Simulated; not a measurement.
Consider the ligand exchange at the Si–C bond: `CC(=S)[SiH](F)Cl` + `N=C=O` → `O=C=N[SiH](F)Cl` + `CC=S`.

Program: an electronic-structure code. Geometries: PBE0-D4/def2-TZVP. ΔE: electronic, gas phase. CCSD(T)/CBS is the MP2 limit (def2-TZVPP, def2-QZVPP) plus CCSD(T) − MP2 in def2-TZVPP, frozen cores. This one scheme is used for every species. Functionals use def2-TZVPP. B3LYP here is the variant with VWN-RPA as its local correlation; programs differ in this. Each species was taken in one conformer, which may not be the lowest.

```csv
level,ΔE (kJ/mol),difference from CCSD(T)/CBS
BLYP-D4,-89.4,7.9
PBE0-D4,-92.9,4.4
B3LYP-D4,-97.1,0.2
ωB97X-V,-98.6,-1.3
ωB97M-V,-97.1,0.2
PBE-QIDH,-100.9,-3.6
PBE0,-97.1,0.2
B3LYP,-104.5,-7.2
MP2/def2-SVP,-96.4,0.9
CCSD/def2-SVP,-100.4,-3.1
CCSD(T)/def2-SVP,-96.0,1.3
HF/def2-TZVPP,-128.7,-31.4
HF/def2-QZVPP,-129.9,-32.6
MP2/def2-QZVPP,-98.1,-0.8
SCS-MP2/def2-QZVPP,-102.0,-4.7
CCSD/CBS(def2),-102.6,-5.3
CCSD(T)/CBS,-97.3,0
```

Largest T1 diagnostic among the species: 0.018.

In def2-TZVPP, CCSD(T) changes the Hartree–Fock value by +29.9 kJ/mol (the triples alone add +5.2 kJ/mol) and MP2 changes it by +30.2 kJ/mol. From BLYP to BHLYP (50 % exact exchange), in def2-TZVPP and without D4, ΔE moves by −16.0 kJ/mol.

CCSD(T)/CBS has its own doubt, a few kJ/mol and more with outer-core shells, so smaller differences from it don't rank the levels.

Wall times of runs on species here (4 to 10 atoms): BLYP-D4/def2-TZVPP single point (4 runs), 0.8 to 9.6 s each; PBE0-D4/def2-TZVP vibrational analysis (4 runs), 16 s to 8 min each. They ran on 2 to 4 threads of Arm Neoverse V1 (where recorded). Some hosts were shared, so the times are rough. The program was a development build.
